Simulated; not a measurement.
Starting geometry of a relaxation: H4O3Si2 (intended: SMILES O[SiH]1O[SiH2]O1), bond Si4-H8 stretched by 0.9 A.

```xyz
9

O      2.2308     0.3191     0.3370
Si     0.8016    -0.4544    -0.2155
O     -0.4057    -0.4565     1.0033
Si    -1.3294     0.5948     0.0087
O     -0.1193     0.5977    -1.2093
H      2.6004    -0.2987     1.0170
H      1.0234    -1.7778    -0.8176
H     -3.3208    -0.4474    -0.7456
H     -1.4808     1.9231     0.6219
```
Charge 0, spin multiplicity 1.

The numbers are results of PBE/def2-TZVP, restricted as run, not measurements.

After 17 energy evaluations the energy has fallen by 57.6 kcal/mol and the intended bonds are there. Against the start: Newly counted as bonds: Si4–H8 (2.37 → 1.49 Å). The end point (Cs): minimum.

Final geometry:
Distances (Å): O1–Si2 1.640, O1–H6 0.969, Si2–O3 1.686, Si2–O5 1.686, Si2–H7 1.486, O3–Si4 1.693, Si4–O5 1.693, Si4–H8 1.490, Si4–H9 1.490; angles (°): Si2–O1–H6 116.9, O1–Si2–O3 113.5, O1–Si2–O5 113.5, O1–Si2–H7 109.8, O3–Si2–O5 90.7, O3–Si2–H7 114.1, O5–Si2–H7 114.1, Si2–O3–Si4 89.5, O3–Si4–O5 90.2, O3–Si4–H8 113.2, O3–Si4–H9 113.8, O5–Si4–H8 113.2, O5–Si4–H9 113.8, H8–Si4–H9 111.2, Si2–O5–Si4 89.5.

Bonds are judged by distance (1.2 times the sum of covalent radii, 1.32 for bridging hydrogen, 1.5 where pieces are held stiffly; atoms across a flat four-ring of two O, N, S or halogen bridges, and doubly bridged s-block atoms, are not joined).
